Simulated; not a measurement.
Q: Predict a relaxed structure of Mo(C(OH)H)(CO)5 (C6H2MoO6), charge 0, singlet, at r2SCAN-D4/def2-SVP.

A: 
```xyz
15

Mo    0.037   -0.433    0.070
C    -0.072    1.656    0.039
O    -0.345    2.409   -1.014
H     0.096    2.292    0.939
H    -0.344    3.358   -0.801
C     0.155   -2.500    0.142
O     0.218   -3.648    0.175
C     1.177   -0.387   -1.637
O     1.803   -0.344   -2.601
C    -1.126   -0.427    1.759
O    -1.774   -0.413    2.711
C    -1.614   -0.524   -1.146
O    -2.532   -0.559   -1.838
C     1.696   -0.285    1.264
O     2.624   -0.194    1.940
```
Point group Cs (tolerance 0.1 Å). The metal has 6 neighbours: C 2.09 Å, C 2.07 Å, C 2.05 Å, C 2.05 Å, C 2.05 Å, C 2.05 Å. This is one stationary point.

In the def2 sets Mo takes a core potential; there is no spin–orbit coupling.

Cost: the r2SCAN-D4/def2-SVP relaxation behind this (15 atoms in its input) took 75 s of wall time on 4 threads of Intel Xeon at 2.5 GHz. The host was shared, and the program was a development build.
